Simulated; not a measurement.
The lithium ion Li2+, 1 electrons, occupied as 1s1 (the NIST ground configuration). Calculated with a radial shooting solver on a logarithmic mesh with Libxc functionals: Dirac Kohn-Sham, BP86, spin-unpolarised, spherical densities, finite nucleus; Fermi nuclear charge, rms radius 2.444 fm.

Radial electron density D(r) = 4 pi r^2 rho(r):

| r (bohr) | D(r) (e/bohr) |
|---|---|
| 0.02117 | 0.04171 |
| 0.02275 | 0.04771 |
| 0.02465 | 0.05534 |
| 0.02649 | 0.06320 |
| 0.02869 | 0.07318 |
| 0.03083 | 0.08342 |
| 0.0334 | 0.09637 |
| 0.0359 | 0.1096 |
| 0.03889 | 0.1263 |
| 0.04179 | 0.1433 |
| 0.04527 | 0.1647 |
| 0.04865 | 0.1863 |
| 0.0527 | 0.2133 |
| 0.05664 | 0.2406 |
| 0.06135 | 0.2743 |
| 0.06593 | 0.3081 |
| 0.07142 | 0.3498 |
| 0.07676 | 0.3911 |
| 0.08315 | 0.4415 |
| 0.08936 | 0.4910 |
| 0.0968 | 0.5508 |
| 0.104 | 0.6089 |
| 0.1127 | 0.6780 |
| 0.1211 | 0.7441 |
| 0.1312 | 0.8216 |
| 0.141 | 0.8943 |
| 0.1527 | 0.9777 |
| 0.1641 | 1.054 |
| 0.1778 | 1.139 |
| 0.1911 | 1.214 |
| 0.207 | 1.295 |
| 0.2224 | 1.363 |
| 0.241 | 1.432 |
| 0.259 | 1.484 |
| 0.2805 | 1.531 |
| 0.3015 | 1.561 |
| 0.3266 | 1.577 |
| 0.3509 | 1.576 |
| 0.3802 | 1.555 |
| 0.4086 | 1.518 |
| 0.4426 | 1.457 |
| 0.4756 | 1.384 |
| 0.5152 | 1.287 |
| 0.5537 | 1.186 |
| 0.5998 | 1.062 |
| 0.6446 | 0.9446 |
| 0.6983 | 0.8106 |
| 0.7504 | 0.6913 |
| 0.8129 | 0.5644 |
| 0.8736 | 0.4587 |
| 0.9464 | 0.3534 |
| 1.017 | 0.2716 |
| 1.102 | 0.1957 |
| 1.184 | 0.1409 |
| 1.283 | 0.09398 |
| 1.378 | 0.06281 |
| 1.493 | 0.03834 |
| 1.605 | 0.02354 |
| 1.738 | 0.01299 |
| 1.868 | 0.007229 |
| 2.024 | 0.003545 |

D(r) has 1 maximum, at r = 0.337 bohr.

Cost: the run behind this took 0.03 s (wall time) on one thread (processor not recorded).
